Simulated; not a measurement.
Harmonic frequencies (cm⁻¹) at PBE0-D4/def2-TZVP from the program: 145, 174, 428, 435, 507, 570, 578, 617, 633, 685, 696, 769, 948, 955, 1070, 1252, 2224, 2253, 2279, 3144, 3485.

Task: Which molecule is it?
A. `N[SiH2]C=O`
B. `[SiH3]C#CC=S`
C. `C#CC1[SiH2]S1`
D. `C#C[SiH]1CS1`

Result: C.

Wall-clock times of runs on species here: PBE0-D4/def2-TZVP vibrational analysis (4 runs), 1.9 to 11 min each. They ran on 2 threads of various AMD EPYC, Arm Neoverse and Intel Xeon processors. Shared hosts; development build.
